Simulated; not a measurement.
Question: Name a neutral molecule of C, Ge, O and H with LUMO energy (PBE0/def2-TZVPP) between 0.15 and 0.45 eV and HOMO energy (PBE/def2-TZVPP) between -6.55 and -6.25 eV (PBE0-D4/def2-TZVP geometry).

Answer: `CC[O][Ge]([O]C)([O]C)[O]CC` (0.35 eV, -6.39 eV); `C[O][GeH2][OH]` (0.44 eV, -6.35 eV); `CC(=O)[O][GeH3]` (0.18 eV, -6.36 eV); `C[O][Ge]([CH3])([OH])[OH]` (0.40 eV, -6.34 eV); `C[O][Ge]([O]C)([O]C)[O]C` (0.27 eV, -6.45 eV). Other molecules can fit too; these were computed, each in one conformer that needn't be the lowest.

Wall times of runs on species here: PBE0-D4/def2-TZVP vibrational analysis (2 runs), 73 s to 3.2 min each. They ran on 4 threads of Arm Neoverse V1 (where recorded). Some shared hosts; development build.
